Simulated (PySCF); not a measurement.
**Nuclear repulsion and electron count by hand**

System: Na2, charge +1, doublet, geometry from GFN2-xTB (such geometries of metal compounds can be far from the true shape) (a state made from the parent by changing its charge; the spin is typed, not shown lowest). Level: B3LYP/aug-cc-pVDZ (PySCF). Sums are taken with unrounded values, so a last digit can differ.

Coordinates (Å):

```
atom        x        y         z
----  -------  -------  --------
Na1   0.00000  0.00000  -1.65064
Na2   0.00000  0.00000   1.65064
```

Q: Work out the nuclear repulsion energy and the numbers of alpha and beta electrons.

A: In atomic units each pair adds Z_i Z_j / r_ij, with r in bohr (1 bohr = 0.529177 Å).
| pair | r (Å) | r (bohr) | Z_i Z_j | term (Eh) |
|---|---|---|---|---|
| Na1-Na2 | 3.3013 | 6.2385 | 121 | 19.3956 |
The sum is 19.3956 Eh; PySCF gives 19.3956 Eh. The atomic numbers add up to 22, so at charge +1 there are 21 electrons; multiplicity 2 means 1 unpaired, so 11 alpha and 10 beta.
